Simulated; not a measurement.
Atomisation energy: 7 cases among silicon compounds with O, N or halogens, in kcal/mol. Structures are relaxed separately at B3LYP-D3(BJ)/def2-TZVP, one conformer each, not searched for the lowest. Valence correlation only, unless marked. Open shells are spin-unrestricted. Spin-orbit coupling is left out. No relativistic terms. Atomisation energies are electronic, to ground-state atoms; the column to compare with has the core term from cc-pwCVTZ added, other frozen-core levels have none. The column to compare with is coupled cluster with the program, a level with limits of its own, on species with small T1 and stable references: CCSD(T)/CBS(cc-pV(T+d)Z,cc-pV(Q+d)Z). CBS(X,Y): correlation extrapolated as X^-3; Hartree-Fock from the larger set.

The cases are all of a share (7 cases) of this class's members that had been run, up to Cl and in the lowest spin state found, with this coupled-cluster level, T1 under 0.025 (0.045 for open shells), stable and nearly pure references and no caution of the program. Left out: atoms, ions and triplets as subjects, saddle points, species that the lists mark as multireference, runs with a caution of the program, species with a measured enthalpy of formation or without the core term. The levels beside PBE were drawn at random too.

```tsv
species (SMILES)	coupled cluster	difference of PBE/def2-TZVPD	difference of r2SCAN-D4/def2-TZVPD (unnamed code + dftd4)	difference of RI-MP2/CBS(cc-pV(T+d)Z,cc-pV(Q+d)Z)	difference of CCSD(T)/aug-cc-pV(D+d)Z	difference of CCSD(T)/aug-cc-pV(T+d)Z
C[SiH](F)N[SiH3]	1116.7	-12.7	-9.9	7.5	-85.7	-26.7
C=C([SiH3])COC [3-methoxyprop-1-en-2-ylsilane]	1455.8	12.1	-3.1	11.9	-97.1	-32.0
CC(=O)O[Si](F)(F)F	1226.3	14.1	-3.8	45.9	-101.0	-32.1
F[SiH2]F	447.8	-9.1	-6.6	12.4	-34.8	-10.9
O=[Si](F)F	426.0	3.7	-3.9	28.5	-45.6	-14.0
C[SiH2]O[SiH2]C	1315.1	-15.5	-7.4	5.0	-94.6	-28.5
CC[Si](F)(F)F [ethyl(trifluoro)silane]	1115.6	-1.6	-7.3	25.2	-80.9	-25.0
```

```tsv
level	mean signed difference	median signed difference	mean absolute difference
PBE/def2-TZVPD	-1.29	-1.60	9.83
r2SCAN-D4/def2-TZVPD (unnamed code + dftd4)	-6.00	-6.60	6.00
RI-MP2/CBS(cc-pV(T+d)Z,cc-pV(Q+d)Z)	19.49	12.40	19.49
CCSD(T)/aug-cc-pV(D+d)Z	-77.10	-85.70	77.10
CCSD(T)/aug-cc-pV(T+d)Z	-24.17	-26.70	24.17
```

PBE lies above in 3 of 7 cases and within 1 kcal/mol in 0; its mean signed difference is -1.29, the median -1.60, the mean absolute difference 9.83, and the range -15.5 to 14.1 kcal/mol.
